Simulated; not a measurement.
Reaction (redistribution): `[BH2][Zn][OH]` + `N[Si](F)(F)[SiH3]` → `B[Si](F)(F)[SiH3]` + `[NH2][Zn][OH]`

Isolated molecules relaxed with PBE0-D4/def2-TZVP; ΔE leaves out vibrations. CCSD(T)/CBS is the MP2 limit (def2-TZVPP, def2-QZVPP) plus CCSD(T) − MP2 in def2-TZVPP, frozen cores. Functionals use def2-TZVPP. B3LYP here is the variant with VWN-RPA as its local correlation; programs differ in this. Scalar relativity is left out up to krypton. Each species was taken in one conformer, which may not be the lowest.

| level | ΔE (kJ/mol) |
| --- | --- |
| B3LYP-D4 | 87.4 |
| CAM-B3LYP-D4 | 89.7 |
| revPBE | 76.8 |
| RPA@PBE/def2-TZVPP | 76.8 |

What does CCSD(T)/CBS give? (An estimate is asked.)

Computed: +82.6 kJ/mol. The listed levels differ from it by 4.8, 7.1, -5.8, -5.8 kJ/mol.

Largest T1 diagnostic among the species: 0.017.

At CCSD(T), def2-SVP lies +5.5 kJ/mol from the extrapolated value and def2-TZVPP −0.4 kJ/mol. Leaving LDA and LC-ωPBE aside and taking each functional with its dispersion term where it has one, the values, not all of them listed here, spread over 13.2 kJ/mol, from PBE-D4 to ωB97M-V. LDA lies +7.9 kJ/mol from PBE without D4.

Wall-clock times of runs on species here (6 to 10 atoms): LC-wPBE/def2-TZVPP single point (4 runs), 2.1 to 2.6 s each on 2 to 4 threads; CCSD(T)/def2-TZVPP single point (2 runs), 2.3 to 2.4 min each on 4 threads. They ran on Arm Neoverse V1 or Arm Neoverse V2 (where recorded). Some hosts were shared, so the times are rough. The program was a development build.
